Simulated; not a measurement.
The numbers below are computed, except where a source is named.
The dubnium ion Db88+, 17 electrons, occupied as [Ne] 3s2 3p5.

Level of theory: Dirac Kohn-Sham, LDA (Slater exchange, Perdew-Wang correlation), spin-unpolarised, spherical densities, finite nucleus; open shells fill j = l - 1/2 first; Fermi nuclear charge, rms radius 5.96 fm (estimated from 0.836 A^(1/3) + 0.57 fm) (a radial shooting solver on a logarithmic mesh with Libxc functionals).

Energy parts (hartree):
total: -28951.3789
kinetic: 41686.1062
electron-nucleus: -72641.3120
Hartree: 2276.9631
exchange-correlation: -273.1362

Orbitals (lengths in bohr, moments of r in powers of bohr; <r^-3> diverges for s and p1/2; r(max) is where P^2 peaks):
[
 {"orbital": "1s1/2", "occ.": "2", "eigenvalue (hartree)": "-6236.932", "r(max)": "0.006224", "<r>": "0.01107", "<r^-3>": "-", "small-component weight": "1.75e-01"},
 {"orbital": "2s1/2", "occ.": "2", "eigenvalue (hartree)": "-1477.281", "r(max)": "0.03900", "<r>": "0.04517", "<r^-3>": "-", "small-component weight": "4.29e-02"},
 {"orbital": "2p1/2", "occ.": "2", "eigenvalue (hartree)": "-1447.172", "r(max)": "0.02644", "<r>": "0.03566", "<r^-3>": "-", "small-component weight": "4.32e-02"},
 {"orbital": "2p3/2", "occ.": "4", "eigenvalue (hartree)": "-1164.822", "r(max)": "0.03711", "<r>": "0.04753", "<r^-3>": "58970", "small-component weight": "3.44e-02"},
 {"orbital": "3s1/2", "occ.": "2", "eigenvalue (hartree)": "-581.4626", "r(max)": "0.1080", "<r>": "0.1134", "<r^-3>": "-", "small-component weight": "1.66e-02"},
 {"orbital": "3p1/2", "occ.": "2", "eigenvalue (hartree)": "-569.9746", "r(max)": "0.09846", "<r>": "0.1047", "<r^-3>": "-", "small-component weight": "1.66e-02"},
 {"orbital": "3p3/2", "occ.": "3", "eigenvalue (hartree)": "-493.2882", "r(max)": "0.1173", "<r>": "0.1230", "<r^-3>": "18080", "small-component weight": "1.42e-02"}
]

The highest occupied level is 3p3/2 at -13423.1 eV. Summed over all electrons, <r^2> = 0.1280 bohr^2, which gives a Langevin (diamagnetic) susceptibility term of -0.101 x 10^-6 cm^3/mol. The density falls to 0.001 e/bohr^3 at r = 0.40 bohr. For comparison, the ionisation energy in NIST's Atomic Spectra Database is 13500 eV (theoretical). In exact Kohn-Sham theory the highest level is minus the ionisation energy, but local and semilocal functionals leave it too shallow, through self-interaction and a potential that decays too fast; potentials with the right tail come closer. The electron density at the nucleus is 1.853e+07 e/bohr^3.

Beside tabulated values, note that spin-unpolarised runs miss the spin-polarisation part of the exchange energy of open shells.

Time and hardware: the calculation behind this took 0.06 s on one thread (processor not recorded).
